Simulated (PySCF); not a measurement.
palladium atom (Pd), singlet (core potentials on Pd).

The PySCF input:
```python
from pyscf import gto, scf, dft

mol = gto.Mole()
mol.atom = '''
    Pd    0.00000000    0.00000000    0.00000000
'''
mol.basis = 'def2-svp'
mol.ecp = {'Pd': 'def2-svp'}
mol.verbose = 4
mol.build()

mf = dft.RKS(mol)
mf.xc = 'b3lyp'
mf.kernel()
mf.analyze()
```

Question: What does this run give for the number of basis functions, total energy, HOMO energy, dipole moment?

Answer: 
number of basis functions: 31
total energy: -127.8834 Eh
HOMO energy: -4.91 eV
dipole moment: 0.00 D
